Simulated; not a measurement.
The gradient vanishes at this geometry of [TeH(CH3)2]−.

```xyz
10

Te    -1.0714     0.0000     0.9758
H     -0.6918     0.0000     2.8511
C     -0.9173     0.0000    -1.4970
H      0.1134     0.0000    -1.8903
H     -1.4435    -0.9002    -1.8556
H     -1.4435     0.9002    -1.8556
C      1.1050     0.0000     0.8329
H      1.4926     0.0000     1.8597
H      1.4283    -0.8965     0.2895
H      1.4283     0.8965     0.2895
```
Charge -1, spin multiplicity 1.

### Question
Minimum or saddle, according to PBE-D3(BJ)/def2-TZVPD with def2 ECPs, restricted?

### Answer
First-order saddle, 122i cm⁻¹. Vibrational wavenumbers (cm⁻¹): 122i, 122, 196, 266, 395, 489 (the lowest ones). The lowest imaginary mode moves mainly H4, H5, H6. Stepping along it and relaxing lowers the energy by 0.88 kcal/mol: the bonds are kept, in a shape that is T-shaped and planar at Te, C at the apex, trans C/H (that point against this one: another conformation, C–Te–C–H torsions 59/60/62/179/180° against 0/60/121/180°), and the point group is then Cs (minimum). The finite-difference Hessian keeps the D3 coordination weights fixed. Another start of this set ends 0.54 kcal/mol lower than the final point (T-shaped and planar at Te, H at the apex, trans C/C; that end against this one: C–Te 2.43 against 2.18/2.45 Å; H–Te 1.68 against 1.92 Å; sorted bond angles differing by up to 83°; H–C–Te–H torsions 61/180° against 1/62/120/121/180°; C2v).
